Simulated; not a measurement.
Results of a calculation; reference values are marked as such.
The zirconium ion Zr4+, configuration [Kr]. Code: a radial shooting solver on a logarithmic mesh with Libxc functionals. Model: Dirac Kohn-Sham, AM05, spin-unpolarised, spherical densities, finite nucleus; Fermi nuclear charge, rms radius 4.2694 fm.

Normalised radial functions P(r) = r R(r) (large component), r in bohr:

r           3p1/2   3d3/2    4p3/2
0.001429   0.0037  0.0000   0.0006
0.002114   0.0065  0.0000   0.0013
0.003104   0.0117  0.0001   0.0027
0.004557   0.0215  0.0002   0.0056
0.006744   0.0405  0.0005   0.0115
0.009901   0.0755  0.0014   0.0231
0.01465    0.1409  0.0040   0.0457
0.02151    0.2515  0.0111   0.0850
0.03184    0.4283  0.0308   0.1497
0.04674    0.6554  0.0794   0.2348
0.06862    0.8562  0.1907   0.3127
0.1016     0.8326  0.4194   0.3070
0.1491     0.3383  0.7866   0.1191
0.2207    -0.6364  1.2306  -0.2499
0.324     -1.4793  1.4920  -0.5106
0.4794    -1.5010  1.3277  -0.2750
0.7039    -0.8243  0.8111   0.4149
1.033     -0.2295  0.3071   0.9522
1.529     -0.0251  0.0583   0.8346
2.245     -0.0008  0.0045   0.3540
3.323     0.0000  0.0001   0.0613

3p1/2: eigenvalue -369.16 eV, 1 radial node at r = 0.173 bohr, <r> = 0.455 bohr, 90 % of the charge inside 0.690 bohr. 3d3/2: eigenvalue -219.04 eV, 0 radial nodes, <r> = 0.450 bohr, 90 % of the charge inside 0.724 bohr. 4p3/2: eigenvalue -72.142 eV, 2 radial nodes at r = 0.171, 0.568 bohr, <r> = 1.32 bohr, 90 % of the charge inside 1.94 bohr.

Timing: the calculation behind this took 0.13 s (wall time) on one thread (processor not recorded).
